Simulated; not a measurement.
The numbers below are computed, except where a source is named.
Ionisation ladder of tantalum, from Ta XLIV to Ta L. Each ion is in the ground configuration listed by NIST, and IE = E(next ion) - E(this ion). Code: a radial shooting solver on a logarithmic mesh with Libxc functionals. Model: Dirac Kohn-Sham, LDA (Slater exchange, Perdew-Wang correlation), spin-unpolarised, spherical densities, finite nucleus; open shells are shared between the two j in proportion to 2j + 1; Fermi nuclear charge, rms radius 5.3507 fm.

| species | configuration | E (hartree) | IE, Delta-SCF (eV) | -e(HOMO) (eV) | HOMO | <r> HOMO (bohr) | IE, NIST (eV) | kind | error (eV) |
|---|---|---|---|---|---|---|---|---|---|
| Ta XLIV | [Ar] 3d10 4s2 | -14382.4010 | 2268.1 | 2240.1 | 4s1/2 | 0.400 | 2254 | theory | +14.1 |
| Ta XLV | [Ar] 3d10 4s1 | -14299.0480 | 2323.3 | 2296.1 | 4s1/2 | 0.398 | 2315 | semi-emp. | +8.6 |
| Ta XLVI | [Ar] 3d10 | -14213.6691 | 3920.9 | 3832.2 | 3d5/2 | 0.181 | 3899 | exp. | +22.2 |
| Ta XLVII | [Ar] 3d9 | -14069.5784 | 4048.1 | 3958.2 | 3d5/2 | 0.180 | 4014 | theory | +34.1 |
| Ta XLVIII | [Ar] 3d8 | -13920.8132 | 4176.8 | 4085.6 | 3d5/2 | 0.178 | 4143 | theory | +33.8 |
| Ta XLIX | [Ar] 3d7 | -13767.3186 | 4307.0 | 4214.5 | 3d5/2 | 0.177 | 4278 | theory | +29.0 |
| Ta L | [Ar] 3d6 | -13609.0403 | 4438.6 | 4344.9 | 3d5/2 | 0.176 | 4410 | theory | +28.6 |

Reference values: NIST Atomic Spectra Database (exp. = measured, semi-emp. = semi-empirical, theory = theoretical value adopted there). Errors are taken from the NIST values before rounding. The ionisation energy per charge of the ion left behind rises most, in proportion, at Ta XLVI ([Ar] 3d10), from 51.628 to 85.237 eV. Spin polarisation and multiplet splitting are left out, so open shells lie too high by an amount that depends on their filling. Sharing an open shell by 2j + 1 raises it above the true ground level by a part of the spin-orbit splitting, which enters the differences from NIST.

Beside tabulated values, note that spin-unpolarised runs miss the spin-polarisation part of the exchange energy of open shells.

Time and hardware: 8 timed runs behind this needed 0.06 to 3 s of wall time each (median 0.07 s), on one thread (processor not recorded).
